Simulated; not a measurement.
The numbers below are computed, except where a source is named.
All-electron atom: Rn5+ in [Hg] 6p1. Code: a radial shooting solver on a logarithmic mesh with Libxc functionals. Model: scalar-relativistic Kohn-Sham, LDA (Slater exchange, Perdew-Wang correlation), spin-polarised, spherical densities, finite nucleus; open shells are filled with parallel spins first (spin-orbit coupling, left out, can overturn this in heavy ions); Fermi nuclear charge, rms radius 5.6915 fm. Some entries of the table are withheld. Estimate them.

orbital,occ.,eigenvalue (eV),<r> (bohr)
1s up,1,-98534.77,0.01505
1s down,1,-98534.74,0.01505
2s up,1,-17993.38,0.06330
2s down,1,-17993.37,0.06330
2p up,3,-15279.94,0.05801
2p down,3,-15279.92,0.05801
3s up,1,-4456.041,0.1633
3s down,1,-4456.019,0.1633
3p up,3,-3688.410,0.1660
3p down,3,-3688.386,0.1660
3d up,5,-2949.747,0.1506
3d down,5,-2949.724,0.1506
4s up,1,-1104.984,0.3569
4s down,1,-1104.949,0.3569
4p up,3,-853.4425,0.3819
4p down,3,-853.4047,0.3819
4d up,5,-576.4169,0.3989
4d down,5,-576.3757,0.3989
4f up,7,-274.2577,0.4070
4f down,7,-274.2136,0.4070
5s up,1,-258.3601,0.7676
5s down,1,-258.2662,0.7675
5p up,3,-184.4292,0.8683
5p down,3,-184.3190,0.8679
5d up,5,-102.4211,1.062
5d down,5,-102.2030,1.060
6s up,1,-74.2114,(1)
6s down,1,-73.3950,(2)
6p up,1,-56.1992,2.016
6p down,0,-55.2499,2.016

Answer. 
(1) 6s up <r> (bohr): 1.712
(2) 6s down <r> (bohr): 1.707

Timing: the calculation behind this took 0.4 s of wall time on one thread (processor not recorded).
